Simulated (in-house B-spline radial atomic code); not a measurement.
Inner levels of einsteinium as electrons are removed. A shift is the extra binding of the orbital against the neutral atom ([Rn] 5f5/2(6) 5f7/2(5) 7s2). The density at the nucleus is averaged over the nuclear charge. Computed with a B-spline radial code for spherical atoms: Dirac-Hartree-Fock, jj configuration that fills j = l - 1/2 first, finite nuclei.

A number in brackets counts the electrons of a j subshell.

```json
{"ion": "Es", "configuration": "[Rn] 5f5/2(6) 5f7/2(5) 7s2", "shift of 4f7/2 (eV)": "0", "shift of 6s1/2 (eV)": "0", "shift of 2p1/2 (eV)": "0", "radius of 4f7/2 (bohr)": "0.31228", "radius of 6s1/2 (bohr)": "1.3007", "radius of 2p1/2 (bohr)": "0.04031", "Σ<r²> (bohr²)": "93.7", "change of density at nucleus (bohr⁻³)": "-"}
{"ion": "Es+", "configuration": "[Rn] 5f5/2(6) 5f7/2(5) 7s1", "shift of 4f7/2 (eV)": "6.4268", "shift of 6s1/2 (eV)": "6.4082", "shift of 2p1/2 (eV)": "6.4379", "radius of 4f7/2 (bohr)": "0.31228", "radius of 6s1/2 (bohr)": "1.3018", "radius of 2p1/2 (bohr)": "0.04031", "Σ<r²> (bohr²)": "69.062", "change of density at nucleus (bohr⁻³)": "-122.31"}
{"ion": "Es2+", "configuration": "[Rn] 5f5/2(6) 5f7/2(5)", "shift of 4f7/2 (eV)": "14.04", "shift of 6s1/2 (eV)": "13.961", "shift of 2p1/2 (eV)": "14.076", "radius of 4f7/2 (bohr)": "0.31228", "radius of 6s1/2 (bohr)": "1.3024", "radius of 2p1/2 (bohr)": "0.04031", "Σ<r²> (bohr²)": "52.8", "change of density at nucleus (bohr⁻³)": "-351.32"}
{"ion": "Es3+", "configuration": "[Rn] 5f5/2(6) 5f7/2(4)", "shift of 4f7/2 (eV)": "30.404", "shift of 6s1/2 (eV)": "28.748", "shift of 2p1/2 (eV)": "30.241", "radius of 4f7/2 (bohr)": "0.3123", "radius of 6s1/2 (bohr)": "1.2853", "radius of 2p1/2 (bohr)": "0.04031", "Σ<r²> (bohr²)": "48.37", "change of density at nucleus (bohr⁻³)": "-159.82"}
{"ion": "Es4+", "configuration": "[Rn] 5f5/2(6) 5f7/2(3)", "shift of 4f7/2 (eV)": "48.583", "shift of 6s1/2 (eV)": "44.678", "shift of 2p1/2 (eV)": "48.229", "radius of 4f7/2 (bohr)": "0.31232", "radius of 6s1/2 (bohr)": "1.2669", "radius of 2p1/2 (bohr)": "0.04031", "Σ<r²> (bohr²)": "44.777", "change of density at nucleus (bohr⁻³)": "76.07"}
{"ion": "Es5+", "configuration": "[Rn] 5f5/2(6) 5f7/2(2)", "shift of 4f7/2 (eV)": "68.308", "shift of 6s1/2 (eV)": "61.531", "shift of 2p1/2 (eV)": "67.789", "radius of 4f7/2 (bohr)": "0.31231", "radius of 6s1/2 (bohr)": "1.248", "radius of 2p1/2 (bohr)": "0.040311", "Σ<r²> (bohr²)": "41.721", "change of density at nucleus (bohr⁻³)": "348.56"}
{"ion": "Es6+", "configuration": "[Rn] 5f5/2(6) 5f7/2(1)", "shift of 4f7/2 (eV)": "89.412", "shift of 6s1/2 (eV)": "79.179", "shift of 2p1/2 (eV)": "88.768", "radius of 4f7/2 (bohr)": "0.31229", "radius of 6s1/2 (bohr)": "1.2292", "radius of 2p1/2 (bohr)": "0.040311", "Σ<r²> (bohr²)": "39.051", "change of density at nucleus (bohr⁻³)": "653.23"}
{"ion": "Es7+", "configuration": "[Rn] 5f5/2(6)", "shift of 4f7/2 (eV)": "111.78", "shift of 6s1/2 (eV)": "97.536", "shift of 2p1/2 (eV)": "111.06", "radius of 4f7/2 (bohr)": "0.31224", "radius of 6s1/2 (bohr)": "1.2107", "radius of 2p1/2 (bohr)": "0.040312", "Σ<r²> (bohr²)": "36.675", "change of density at nucleus (bohr⁻³)": "987.01"}
{"ion": "Es8+", "configuration": "[Rn] 5f5/2(5)", "shift of 4f7/2 (eV)": "136.01", "shift of 6s1/2 (eV)": "116.66", "shift of 2p1/2 (eV)": "135.03", "radius of 4f7/2 (bohr)": "0.31212", "radius of 6s1/2 (bohr)": "1.1923", "radius of 2p1/2 (bohr)": "0.040312", "Σ<r²> (bohr²)": "34.559", "change of density at nucleus (bohr⁻³)": "1365.15"}
{"ion": "Es9+", "configuration": "[Rn] 5f5/2(4)", "shift of 4f7/2 (eV)": "161.37", "shift of 6s1/2 (eV)": "136.37", "shift of 2p1/2 (eV)": "160.17", "radius of 4f7/2 (bohr)": "0.31197", "radius of 6s1/2 (bohr)": "1.1745", "radius of 2p1/2 (bohr)": "0.040312", "Σ<r²> (bohr²)": "32.63", "change of density at nucleus (bohr⁻³)": "1769.05"}
{"ion": "Es10+", "configuration": "[Xe] 4f14 5d10 5f5/2(6) 5f7/2(1) 6s2 6p1/2(2)", "shift of 4f7/2 (eV)": "161.1", "shift of 6s1/2 (eV)": "139.53", "shift of 2p1/2 (eV)": "162.55", "radius of 4f7/2 (bohr)": "0.31213", "radius of 6s1/2 (bohr)": "1.1804", "radius of 2p1/2 (bohr)": "0.04031", "Σ<r²> (bohr²)": "27.531", "change of density at nucleus (bohr⁻³)": "1658.33"}
{"ion": "Es11+", "configuration": "[Xe] 4f14 5d10 5f5/2(6) 6s2 6p1/2(2)", "shift of 4f7/2 (eV)": "186.45", "shift of 6s1/2 (eV)": "159.66", "shift of 2p1/2 (eV)": "188.09", "radius of 4f7/2 (bohr)": "0.31205", "radius of 6s1/2 (bohr)": "1.1636", "radius of 2p1/2 (bohr)": "0.04031", "Σ<r²> (bohr²)": "25.906", "change of density at nucleus (bohr⁻³)": "2056.92"}
{"ion": "Es12+", "configuration": "[Xe] 4f14 5d10 5f5/2(5) 6s2 6p1/2(2)", "shift of 4f7/2 (eV)": "213.52", "shift of 6s1/2 (eV)": "180.44", "shift of 2p1/2 (eV)": "215.16", "radius of 4f7/2 (bohr)": "0.31188", "radius of 6s1/2 (bohr)": "1.1469", "radius of 2p1/2 (bohr)": "0.040311", "Σ<r²> (bohr²)": "24.433", "change of density at nucleus (bohr⁻³)": "2496.77"}
{"ion": "Es13+", "configuration": "[Xe] 4f14 5d10 5f5/2(4) 6s2 6p1/2(2)", "shift of 4f7/2 (eV)": "241.61", "shift of 6s1/2 (eV)": "201.74", "shift of 2p1/2 (eV)": "243.3", "radius of 4f7/2 (bohr)": "0.31169", "radius of 6s1/2 (bohr)": "1.1308", "radius of 2p1/2 (bohr)": "0.040311", "Σ<r²> (bohr²)": "23.066", "change of density at nucleus (bohr⁻³)": "2960.89"}
{"ion": "Es14+", "configuration": "[Xe] 4f14 5d10 5f5/2(4) 6s2 6p1/2(1)", "shift of 4f7/2 (eV)": "264.56", "shift of 6s1/2 (eV)": "219.38", "shift of 2p1/2 (eV)": "267.11", "radius of 4f7/2 (bohr)": "0.31159", "radius of 6s1/2 (bohr)": "1.1209", "radius of 2p1/2 (bohr)": "0.040311", "Σ<r²> (bohr²)": "21.253", "change of density at nucleus (bohr⁻³)": "2763.43"}
{"ion": "Es15+", "configuration": "[Xe] 4f14 5d10 5f5/2(4) 6s2", "shift of 4f7/2 (eV)": "288.02", "shift of 6s1/2 (eV)": "237.31", "shift of 2p1/2 (eV)": "291.52", "radius of 4f7/2 (bohr)": "0.31148", "radius of 6s1/2 (bohr)": "1.1113", "radius of 2p1/2 (bohr)": "0.040311", "Σ<r²> (bohr²)": "19.519", "change of density at nucleus (bohr⁻³)": "2546.48"}
{"ion": "Es16+", "configuration": "[Xe] 4f14 5d10 5f5/2(3) 6s2", "shift of 4f7/2 (eV)": "318.41", "shift of 6s1/2 (eV)": "259.83", "shift of 2p1/2 (eV)": "322.19", "radius of 4f7/2 (bohr)": "0.31123", "radius of 6s1/2 (bohr)": "1.0965", "radius of 2p1/2 (bohr)": "0.040311", "Σ<r²> (bohr²)": "18.398", "change of density at nucleus (bohr⁻³)": "3022.27"}
{"ion": "Es17+", "configuration": "[Xe] 4f14 5d10 5f5/2(2) 6s2", "shift of 4f7/2 (eV)": "349.72", "shift of 6s1/2 (eV)": "282.81", "shift of 2p1/2 (eV)": "353.86", "radius of 4f7/2 (bohr)": "0.31096", "radius of 6s1/2 (bohr)": "1.0822", "radius of 2p1/2 (bohr)": "0.040312", "Σ<r²> (bohr²)": "17.343", "change of density at nucleus (bohr⁻³)": "3520.7"}
```

Cost: 18 timed runs behind this needed 1.2 to 2.4 s of wall time each (median 1.6 s), on one thread (processor not recorded).
